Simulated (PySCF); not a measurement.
# Where the electron goes

Compound: Cu(NCMe)(OMe), C3H6CuNO (singlet state).
Cartesian coordinates in Å at the PBE0-D3(BJ)/def2-SVP level; atoms count from 1:
```
atom  x, y, z in Å
Cu1    0.0678   -0.3432   -0.8719
N2     0.0751   -0.4378    0.9502
C3     0.0722   -0.4907    2.1055
C4     0.0671   -0.5592    3.5507
H5     0.0510   -1.6100    3.8751
H6    -0.8237   -0.0518    3.9489
H7     0.9668   -0.0735    3.9560
O8     0.0679   -0.3637   -2.6507
C9    -0.0739    0.7104   -3.4893
H10   -1.0344    1.2681   -3.3722
H11   -0.0497    0.3878   -4.5545
H12    0.7293    1.4810   -3.3967
```

Method: TDDFT B3LYP/def2-SVPD, vertical, gas phase, core orbitals frozen in the response in PySCF.

Frontier orbitals with the atoms that hold most of them (Löwdin shares over 4%, at most four atoms; ? is withheld):

```json
{"orbital": "HOMO-3", "ε (eV)": "-7.30", "atoms": "Cu1 99%"}
{"orbital": "HOMO-2", "ε (eV)": "-6.81", "atoms": "Cu1 77%, O8 13%"}
{"orbital": "HOMO-1", "ε (eV)": "-5.40", "atoms": "?"}
{"orbital": "HOMO", "ε (eV)": "-5.16", "atoms": "O8 58%, Cu1 15%, C9 12%, H12 5%"}
{"orbital": "LUMO", "ε (eV)": "-1.08", "atoms": "?"}
{"orbital": "LUMO+1", "ε (eV)": "-1.04", "atoms": "N2 33%, C3 32%, C4 12%, Cu1 11%"}
{"orbital": "LUMO+2", "ε (eV)": "-0.69", "atoms": "C4 32%, C3 18%, Cu1 18%, H5 10%"}
```

Task: Give the leading atoms of the LUMO.

Result: N2 (bonded to C and Cu) 33%; C3 (bonded to C and N) 32%; C4 (bonded to C and 3 H) 12%; Cu1 (bonded to N and O) 11%. By element: carbon 44% or more, nitrogen 33%, copper 11%.

Task: Which atoms hold the HOMO-1, and with what shares?

Result: O8 (bonded to C and Cu) 50%; Cu1 (bonded to N and O) 26%; C9 (bonded to O and 3 H) 13%; H11 (bonded to C) 6%.

Task: The HOMO–LUMO gap is 4.09 eV. Where does the response calculation put the lowest singlet, and from which orbitals?

Result: S1 is at 3.24 eV (f = 0.0000), 0.84 eV below the gap, made of HOMO→LUMO (98%). Without the coupling terms of the response equations the lowest excitation would equal the gap.

Task: Give energy, strength and leading configuration of S1, S3 and S7, and follow the Löwdin shares of the leading atoms from the occupied to the empty orbital.

Result: 
- S1 (3.24 eV, f 0.0000), HOMO→LUMO (98%): O8 58% → at most 12%, Cu1 15% → 11%, N2 at most 6% → 33%, C3 at most 6% → 32%; the Löwdin share of copper is 15% in HOMO and 11% in LUMO
- S3 (3.49 eV, f 0.0045), HOMO-1→LUMO+1 (98%): O8 50% → at most 11%, Cu1 26% → 11%, N2 at most 6% → 33%, C3 at most 6% → 32%; the Löwdin share of copper is 26% in HOMO-1 and 11% in LUMO+1
- S7 (4.56 eV, f 0.0023), HOMO-2→LUMO+1 (92%): Cu1 77% → 11%, O8 13% → at most 11%, N2 at most 4% → 33%, C3 at most 4% → 32%; the Löwdin share of copper is 77% in HOMO-2 and 11% in LUMO+1 (metal-to-ligand charge transfer by this measure)

Orbitals of the list HOMO-3 to LUMO+2 that lie within 0.01 eV of each other are written together with a slash and their weights summed (≥ marks a lower bound); for degenerate orbitals outside that list single weights are arbitrary.

Löwdin shares depend on the basis, the more so with diffuse functions.

Timing: the TDDFT B3LYP/def2-SVPD run behind this (12 atoms in its input) took 44 s (wall time) on one thread of Arm Neoverse V2, with a peak memory of 0.88 GiB. The host was shared with other jobs.
